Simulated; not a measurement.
Th III, configuration [Xe] 4f14 5d10 5f1 6p6 6d1 7p2 (not the ground configuration). All-electron calculation, scalar-relativistic Kohn-Sham, BLYP, spin-polarised, spherical densities, point nucleus; open shells are filled with parallel spins first (spin-orbit coupling, left out, can overturn this in heavy ions). Program: a radial shooting solver on a logarithmic mesh with Libxc functionals.

Normalised radial functions P(r) = r R(r), r in bohr:

r         6p down    6d up
0.001986   0.0061   0.0000
0.00233    0.0079   0.0001
0.002735   0.0102   0.0001
0.003209   0.0131   0.0002
0.003766   0.0168   0.0003
0.004419   0.0214   0.0004
0.005145   0.0270   0.0006
0.006037   0.0341   0.0009
0.007085   0.0430   0.0014
0.008314   0.0537   0.0021
0.009757   0.0664   0.0032
0.01145    0.0812   0.0048
0.01344    0.0979   0.0071
0.01577    0.1158   0.0105
0.0185     0.1338   0.0153
0.02154    0.1495   0.0216
0.02528    0.1621   0.0306
0.02967    0.1672   0.0427
0.03481    0.1609   0.0582
0.04085    0.1390   0.0772
0.04794    0.0984   0.0994
0.05626    0.0386   0.1230
0.06602   -0.0369   0.1451
0.07748   -0.1181   0.1611
0.09019   -0.1859   0.1648
0.1058    -0.2275   0.1503
0.1242    -0.2184   0.1114
0.1458    -0.1465   0.0466
0.1711    -0.0179  -0.0383
0.2007     0.1382  -0.1287
0.2356     0.2716  -0.2020
0.2764     0.3262  -0.2332
0.3244     0.2634  -0.2028
0.3777     0.0958  -0.1129
0.4432    -0.1464   0.0307
0.5201    -0.3712   0.1895
0.6103    -0.4852   0.3170
0.7162    -0.4264   0.3690
0.8405    -0.1929   0.3184
0.9863     0.1527   0.1662
1.157      0.5089  -0.0586
1.358      0.7763  -0.3083
1.581      0.8911  -0.5201
1.856      0.8559  -0.6726
2.178      0.7004  -0.7277
2.555      0.4932  -0.6872
2.999      0.2988  -0.5767
3.519      0.1537  -0.4319
4.13       0.0658  -0.2843
4.846      0.0230  -0.1612
5.687      0.0064  -0.0771
6.621      0.0015  -0.0320
7.77       0.0002  -0.0103
9.118      0.0000  -0.0026
10.7       0.0000  -0.0005
12.56      0.0000  -0.0001

6p down: eigenvalue -42.593 eV, 4 radial nodes at r = 0.0612, 0.174, 0.403, 0.922 bohr, <r> = 1.80 bohr, 90 % of the charge inside 2.57 bohr. 6d up: eigenvalue -20.291 eV, 3 radial nodes at r = 0.160, 0.430, 1.11 bohr, <r> = 2.52 bohr, 90 % of the charge inside 3.68 bohr.

Timing: the calculation behind this took 0.36 s of wall time on one thread of Arm Neoverse V2. The host was shared with other jobs, which can slow a run.
